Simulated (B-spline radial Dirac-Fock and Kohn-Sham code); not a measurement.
**The Pb-like isoelectronic sequence (82 electrons), Z = 82 to 93**

Model: relaxed Dirac-Fock hole states (ΔSCF) with Breit and QED corrections and a finite nucleus. Program: a radial B-spline solver. Binding energies in eV, tabulated ground configurations ([Xe] 4f14 5d10 6s2 6p2 throughout). The model has no electron correlation.

```
  ion    2p3/2   3p1/2  5p3/2  outermost level  NIST ionisation energy
   Pb  13041.8  3566.5  93.33        6.16 (6p)                 7.41668
  Bi⁺  13435.6  3718.8  112.5       14.82 (6p)                  16.703
 Po²⁺  13837.4  3877.1  133.7       25.07 (6p)              27.3 ± 0.7
 At³⁺  14247.1  4041.1  156.7       36.67 (6p)                   39.65
 Rn⁴⁺  14664.4  4210.7  181.2       49.49 (6p)              52.9 ± 1.9
 Fr⁵⁺  15089.3  4385.9  207.3       63.46 (6p)                  67 ± 2
 Ra⁶⁺        ?       ?      ?                ?                       ?
 Ac⁷⁺  15961.6  4753.5  263.8       94.65 (6p)              98.9 ± 2.1
 Th⁸⁺  16409.0  4945.9  294.1       111.8 (6p)               118 ± 2.2
 Pa⁹⁺  16863.8  5144.2  325.7       129.9 (6p)               137 ± 2.2
 U¹⁰⁺  17326.0  5348.5  358.6       149.1 (6p)               158 ± 2.4
Np¹¹⁺  17795.6  5558.8  392.9       169.2 (6p)               179 ± 2.5
```

Q: Fill in the row of Ra⁶⁺.

A: 2p3/2 15521.7, 3p1/2 4566.8, 5p3/2 234.8, outermost 78.53 (6p), NIST 82 ± 2 eV.

NIST's values are for the lowest levels; a dash marks a value that is missing or belongs to another shell. Their kind here: measured, semi-empirical, theoretical. Where a p, d or f shell is open in either ion the computed value averages over both j values and all terms, while the table refers to the lowest levels; that difference holds spin-orbit splitting (largest in heavy or highly charged ions), term energies where several electrons share open shells, and correlation, and it can reach 10 % or more.
